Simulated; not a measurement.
The numbers below are computed, except where a source is named.
Neutral livermorium, configuration [Rn] 5f14 6d10 7s2 7p4 (a chosen configuration; the ground configuration is not known).

Level of theory: scalar-relativistic Kohn-Sham, exchange-only LDA, spin-polarised, spherical densities, finite nucleus; open shells are filled with parallel spins first (spin-orbit coupling, left out, can overturn this in heavy ions); Fermi nuclear charge, rms radius 6.12 fm (estimated from 0.836 A^(1/3) + 0.57 fm) (a radial shooting solver on a logarithmic mesh with Libxc functionals).

Energy parts (eV):
| part | energy |
|---|---|
| total | -1404318.94 |
| kinetic | 1922177.99 |
| electron-nucleus | -3800146.00 |
| Hartree | 492528.83 |
| exchange | -18879.75 |

Orbitals (lengths in bohr, moments of r in powers of bohr; <r^-3> diverges for s and p1/2; r(max) is where P^2 peaks):
orbital	occ.	eigenvalue (eV)	<r^-3>	<r^2>	<1/r>	r(max)
1s up	1	-211838.6	-	0.0001235	206.1	0.004753
1s down	1	-211838.6	-	0.0001235	206.1	0.004753
2s up	1	-43927.85	-	0.001786	48.62	0.03189
2s down	1	-43927.84	-	0.001786	48.62	0.03189
2p up	3	-32107.29	138200	0.001944	32.96	0.03033
2p down	3	-32107.27	138200	0.001944	32.96	0.03034
3s up	1	-11883.59	-	0.01173	17.11	0.09309
3s down	1	-11883.58	-	0.01173	17.11	0.09309
3p up	3	-8747.021	36950	0.01457	12.92	0.1030
3p down	3	-8747.011	36950	0.01457	12.92	0.1030
3d up	5	-6983.557	3062	0.01255	11.53	0.08572
3d down	5	-6983.549	3062	0.01255	11.53	0.08572
4s up	1	-3462.495	-	0.05232	7.453	0.2067
4s down	1	-3462.482	-	0.05232	7.453	0.2067
4p up	3	-2449.340	10900	0.06808	5.900	0.2349
4p down	3	-2449.327	10900	0.06808	5.900	0.2349
4d up	5	-1780.102	855.5	0.07359	5.253	0.2380
4d down	5	-1780.088	855.5	0.07359	5.253	0.2380
4f up	7	-1177.404	200.8	0.06587	4.880	0.1997
4f down	7	-1177.391	200.8	0.06587	4.880	0.1997
5s up	1	-937.0706	-	0.1987	3.550	0.4098
5s down	1	-937.0483	-	0.1987	3.550	0.4098
5p up	3	-595.5120	3217	0.2724	2.846	0.4750
5p down	3	-595.4882	3217	0.2724	2.846	0.4750
5d up	5	-348.0263	225.7	0.3462	2.436	0.5213
5d down	5	-347.9964	225.8	0.3462	2.436	0.5213
6s up	1	-189.9133	-	0.7868	1.650	0.7996
6s down	1	-189.8544	-	0.7868	1.650	0.7996
5f up	7	-124.2823	40.64	0.4737	2.020	0.5663
5f down	7	-124.2434	40.64	0.4736	2.020	0.5663
6p up	3	-93.1902	712.4	1.232	1.265	0.9732
6p down	3	-93.1159	713.0	1.230	1.265	0.9732
6d up	5	-25.3059	33.32	2.277	0.9185	1.217
6d down	5	-25.0107	33.79	2.238	0.9245	1.215
7s up	1	-20.8514	-	4.357	0.6542	1.745
7s down	1	-19.9918	-	4.255	0.6632	1.732
7p up	3	-4.9481	63.16	10.80	0.4098	2.519
7p down	1	-3.6012	63.49	11.37	0.4070	2.491

The highest occupied level is 7p down at -3.601 eV. The electron density at the nucleus is 5.886e+07 e/bohr^3 (large components only). Spin moment in Bohr magnetons: 2.

Timing: the run behind this took 0.37 s of wall time on one thread of Arm Neoverse V2. The host was shared with other jobs.
